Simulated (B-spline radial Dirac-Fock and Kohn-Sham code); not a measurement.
# Am⁹³⁺: scattering cross sections and density moments

System: Am⁹³⁺, configuration 1s2.

Method: configuration-average Dirac-Fock orbitals. Computed with a B-spline atomic structure program.

| Item | Value |
| --- | --- |
| Sum of ⟨r⟩ | 0.02590 bohr |
| Sum of ⟨r²⟩ | 0.0004725 bohr² |
| Sum of ⟨1/r⟩ | 260.51 per bohr |
| Langevin diamagnetic susceptibility | -0.000374 × 10⁻⁶ cm³/mol |
| Lamb shielding (α²/3)Σ⟨1/r⟩ | 4624 ppm |

Coherent scattering is the Thomson cross section weighted by f₀², without anomalous dispersion; incoherent scattering is Klein-Nishina weighted by S. The Lamb formula is the non-relativistic shielding expression. Electron correlation is left out. A dash stands where the photon energy is too low for the approximation behind that column; near and below the binding energies the other columns are rough too.

```
hν (keV)  coherent (b)  incoherent (b)  incoherent per electron (b)
       1         2.661               –                            –
       2         2.661               –                            –
  8.0478         2.659               –                            –
 17.4793         2.652               –                            –
      20         2.649               –                            –
      50         2.588               –                            –
     100         2.389               –                            –
     200         1.824               –                            –
```
